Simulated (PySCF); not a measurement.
## Spin-orbit coupling and the second ionisation energy along the 6p block

Two-component X2C-1e calculated with PySCF 2.14: MP2 on generalised Hartree-Fock spinors (GMP2), with spin-orbit coupling off and on (screened by Boettger's factors); no Breit or QED terms. Values in eV; the references (NIST) lie between the lowest levels. Elements whose determinants are no pure J levels are left out.

```json
{"element": "Tl (x2c-SVPall-2c, [Kr] 4d10 4f14 frozen)", "configurations": "[Xe] 4f14 5d10 6s2 → [Xe] 4f14 5d10 6s1", "spin-free": "20.063", "with spin-orbit": "20.104", "shift": "0.041", "reference": "20.428"}
{"element": "Pb (x2c-SVPall-2c, [Kr] 4d10 4f14 frozen)", "configurations": "[Xe] 4f14 5d10 6s2 6p1 → [Xe] 4f14 5d10 6s2", "spin-free": "13.293", "with spin-orbit": "14.528", "shift": "1.235", "reference": "15.032"}
{"element": "Bi (x2c-SVPall-2c, [Kr] 4d10 4f14 frozen)", "configurations": "[Xe] 4f14 5d10 6s2 6p2 → [Xe] 4f14 5d10 6s2 6p1", "spin-free": "15.592", "with spin-orbit": "16.120", "shift": "0.528", "reference": "16.703"}
{"element": "Po (x2c-SVPall-2c, [Kr] 4d10 4f14 frozen)", "configurations": "[Xe] 4f14 5d10 6s2 6p3 → [Xe] 4f14 5d10 6s2 6p2", "spin-free": "17.794", "with spin-orbit": "15.936", "shift": "-1.858", "reference": "19.3 ± 1.7 (s)"}
{"element": "At (x2c-SVPall-2c, [Kr] 4d10 4f14 frozen)", "configurations": "[Xe] 4f14 5d10 6s2 6p4 → [Xe] 4f14 5d10 6s2 6p3", "spin-free": "17.115", "with spin-orbit": "17.326", "shift": "0.211", "reference": "17.88 ± 0.02 (s)"}
```

The largest shift is at Po, -1.858 eV, where spin-orbit coupling lowers the species with fewer electrons by more than the one with more (starting occupations 6p1/2^2 6p3/2^1 and 6p1/2^2).

What remains against the references is mostly the basis and correlation beyond MP2. References marked (s) are semi-empirical, (t) theoretical.
